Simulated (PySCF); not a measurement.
**From computed data to an observable: chemical shift, span and skew from a shielding tensor**

B(H)3(CO) (CH3BO), SMILES B.[C-]#[O+] (of its parts, which are bonded in the computed structure), neutral, multiplicity 1. Atoms are numbered in the order given.

```xyz
6

B      0.0000     0.0000    -1.3296
H     -1.0163    -0.5868    -1.6486
H      0.0000     1.1735    -1.6486
H      1.0163    -0.5868    -1.6486
O      0.0000     0.0000     1.3182
C      0.0000     0.0000     0.1747
```
Charge 0, spin multiplicity 1.

Coordinates come from a PBE-D3(BJ)/def2-TZVP optimisation. The isomer is the one that the SMILES or the coordinates give; other isomers of the formula were not compared.

GIAO shieldings from PBE/pcSseg-2 (PySCF), non-relativistic, no solvent. The symmetric part of the tensor of C6 has the principal values -151.1, -151.1, 254.4 ppm. The same nucleus in TMS has σ = 181.4 ppm at this level (PySCF, at its B3LYP-D3(BJ)/def2-TZVP geometry).

Task: Work out the isotropic shielding, the ¹³C shift against TMS, the span and the skew.

Result: 
σ(iso) = (σ11 + σ22 + σ33)/3 = -15.9 ppm. δ = σ(ref) − σ(iso) = 181.4 − (-15.9) = 197.3 ppm.
Span Ω = σ33 − σ11 = 405.5 ppm. Skew κ = 3(σ(iso) − σ22)/Ω = 1.00, an axial tensor. Tumbling in solution averages the tensor to δ; in a static solid the shielding alone would spread this spin-1/2 line over Ω.
